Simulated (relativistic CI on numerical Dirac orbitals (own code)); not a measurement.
**Radial parameters of At⁴³⁺**

Method of calculation: Dirac-Coulomb-Breit CI, orbitals from a KLI potential per configuration, a model potential for QED, unscaled Slater integrals (own radial code, finite nucleus).

Slater integrals F^k, G^k are unscaled and averaged over j, outside the closed core [Ar] 3d10; ζ comes from projecting the Hamiltonian with its Breit term on Σ l·s of the shell.

- 4s2 4p6 4d6: F^2(4d,4d) = 285690, F^4(4d,4d) = 194580, ζ(4d) = 120280 cm⁻¹; <r>(4d) = 0.3501, <r^2>(4d) = 0.1402 (bohr units).
- 4s2 4p6 4d5 4f: F^2(4d,4d) = 285530, F^4(4d,4d) = 194460, ζ(4d) = 120150, F^2(4d,4f) = 288210, F^4(4d,4f) = 187190, G^1(4d,4f) = 287560, G^3(4d,4f) = 201060, G^5(4d,4f) = 148590, ζ(4f) = 23504 cm⁻¹; <r>(4d) = 0.3504, <r^2>(4d) = 0.1404, <r>(4f) = 0.3248, <r^2>(4f) = 0.1194 (bohr units).
- 4s2 4p5 4d7: ζ(4p) = 987320, F^2(4d,4d) = 285620, F^4(4d,4d) = 194530, F^2(4p,4d) = 286200, G^1(4p,4d) = 353730, G^3(4p,4d) = 226740, ζ(4d) = 119900 cm⁻¹; <r>(4p) = 0.3491, <r^2>(4p) = 0.1383, <r>(4d) = 0.3502, <r^2>(4d) = 0.1403 (bohr units).

Task: Give the Racah parameters of the d shell in 4s2 4p6 4d6.

Result: B = F²/49 − 5F⁴/441 = 3624 cm⁻¹ and C = 35F⁴/441 = 15443 cm⁻¹.

Averages of the first 10 configurations, taken without configuration mixing, which lowers the lowest level and can move excited configurations by several eV; other configurations of the list can lie among them:

```tsv
Configuration	Parity	States	Average energy above the lowest level (eV)
4s2 4p6 4d6	even	210	65.2
4s2 4p6 4d5 4f	odd	3528	336.2
4s2 4p5 4d7	odd	720	368.5
4s2 4p4 4d8	even	675	675.6
4s 4p6 4d7	even	240	634.5
4s 4p6 4d6 4f	odd	5880	902.9
4p6 4d8	even	45	1209.3
4s 4p5 4d8	odd	540	935.9
4s2 4p6 4d5 5s	even	504	737.8
4s2 4p6 4d5 5d	even	2520	984.7
```

Cost: the run behind this took 1.3 s on one thread (processor not recorded).
